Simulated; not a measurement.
Reactions of `C=CN([SiH3])[SiH2]Cl`.

Calculated with an electronic-structure code (gas phase, PBE0-D4/def2-TZVP geometries, no zero-point term in ΔE). CBS: MP2 limit from def2 TZ/QZ plus the TZ coupled-cluster correction, frozen cores. This one scheme is used for every species. Functionals use def2-TZVPP. B3LYP here is the variant with VWN-RPA as its local correlation; programs differ in this. Elements past krypton have def2 core potentials. For Cd outer-core shells are correlated without core-valence functions, which leaves a few kJ/mol of doubt a bond. One conformer a species, not always the lowest.

| reaction | B3LYP-D4 (eV) | CCSD/CBS(def2) (eV) | PBE-D4 (eV) | CCSD(T)/CBS(def2) (eV) |
| --- | --- | --- | --- | --- |
| `C=CN([SiH3])[SiH2]Cl` + `F[SiH](F)S` → `F[SiH](F)S[SiH2]Cl` + `C=CN[SiH3]` | -0.14 | -0.10 | -0.22 | -0.09 |
| `C=CN([SiH3])[SiH2]Cl` + `CCS` → `CCS[SiH2]Cl` + `C=CN[SiH3]` | -0.13 | -0.08 | -0.22 | -0.08 |
| `C=CN([SiH3])[SiH2]Cl` + `C[SiH3]` → `C=CC[SiH3]` + `[SiH3]N[SiH2]Cl` | -0.17 | -0.25 | -0.14 | -0.22 |
| `C=CN([SiH3])[SiH2]Cl` + `OCS` → `[SiH3]OCS` + `C=CN[SiH2]Cl` | -0.58 | -0.54 | -0.52 | -0.51 |
| `C=CN([SiH3])[SiH2]Cl` + `N=O` → `C=CN=O` + `[SiH3]N[SiH2]Cl` | -0.62 | -0.56 | -0.62 | -0.56 |
| `C=CN([SiH3])[SiH2]Cl` + `CC=N` → `C/C=N\[SiH2]Cl` + `C=CN[SiH3]` | -0.02 | 0.08 | -0.02 | 0.10 |
| `C=CN([SiH3])[SiH2]Cl` + `CO[SiH](F)S` → `CO[SiH](F)S[SiH2]Cl` + `C=CN[SiH3]` | -0.19 | -0.15 | -0.28 | -0.14 |
| `C=CN([SiH3])[SiH2]Cl` + `[OH][Cd][Cl]` → `[SiH3][O][Cd][Cl]` + `C=CN[SiH2]Cl` | -0.73 | -0.74 | -0.63 | -0.69 |
| `C=CN([SiH3])[SiH2]Cl` + `S[SiH](Cl)Cl` → `Cl[SiH2]S[SiH](Cl)Cl` + `C=CN[SiH3]` | -0.16 | -0.09 | -0.23 | -0.09 |
| `C=CN([SiH3])[SiH2]Cl` + `C[SiH](S)Cl` → `C[SiH](Cl)S[SiH2]Cl` + `C=CN[SiH3]` | -0.18 | -0.14 | -0.26 | -0.14 |

Largest T1 diagnostic: 0.015, for `C=CN=O`.

Wall times of runs on species here (3 to 14 atoms): PBE-D4/def2-TZVPP single point (24 runs), 0.4 to 7.5 s each on 2 to 4 threads, plus one NVIDIA H100 GPU for 4 of the runs; PBE0-D4/def2-TZVP vibrational analysis (18 runs), 4.3 s to 3.1 min each on 2 to 4 threads, plus one NVIDIA H100 GPU for one of the runs. They ran on various AMD EPYC, Arm Neoverse and Intel Xeon processors (where recorded). Some hosts and some GPUs were shared, so the times are rough. The program was a development build.
